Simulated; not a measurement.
Reactions of `CB(C)SS`.

Gas-phase electronic energies from the program, PBE0-D4/def2-TZVP geometries. CCSD(T)/CBS is the MP2 limit (def2-TZVPP, def2-QZVPP) plus CCSD(T) − MP2 in def2-TZVPP, frozen cores. This one scheme is used for every species, atoms too. For atomizations the MP2-based limit and the directly extrapolated one differ by several kJ/mol either way, and by 10 to 25 for some Ge, Se and Sn compounds, so smaller differences from it don't rank the levels. DFT in def2-TZVPP. Open shells (•) are unrestricted, without spin–orbit coupling. Spin–orbit coupling would lower the free atoms: a little for B, C, S. Each species was taken in one conformer, which may not be the lowest. Close contacts that the SMILES don't draw, and that count in the energies: S···B 2.08 Å in `CB(C)SS`.

| reaction | CCSD(T)/CBS(def2) (eV) |
| --- | --- |
| `CB(C)SS` + `N=C=O` → `CB(C)N=C=O` + `SS` | -0.57 |
| `CB(C)SS` + H–F → `CB(C)F` + `SS` | -0.93 |
| `CB(C)SS` + `O=CO` → `CB(C)OC=O` + `SS` | ? |
| `CB(C)SS` + H₂ → `CBC` + `SS` | 0.44 |
| `CB(C)SS` + NH₃ → `CB(C)N` + `SS` | -0.74 |
| `CB(C)SS` + H₂O → `CB(C)O` + `SS` | -0.82 |
| `CB(C)SS` → B• + 2 C• + 7 H• + 2 S• | ? |

(1) Fill in the missing values. (An estimate is asked.)

Largest T1 diagnostic: 0.018, for `N=C=O`.

## Answers

(1) Computed: `CB(C)SS` + `O=CO` → `CB(C)OC=O` + `SS`: -0.53 eV; `CB(C)SS` → B• + 2 C• + 7 H• + 2 S•: +44.97 eV.

Wall times of runs on species here (2 to 13 atoms): PBE0-D4/def2-TZVPP single point (14 runs), 0.05 to 6 s each; PBE0-D4/def2-TZVP vibrational analysis (14 runs), 0.15 s to 4.8 min each. They ran on 2 to 4 threads of various AMD EPYC, Arm Neoverse and Intel Xeon processors (where recorded). Some hosts were shared, and the program was a development build.
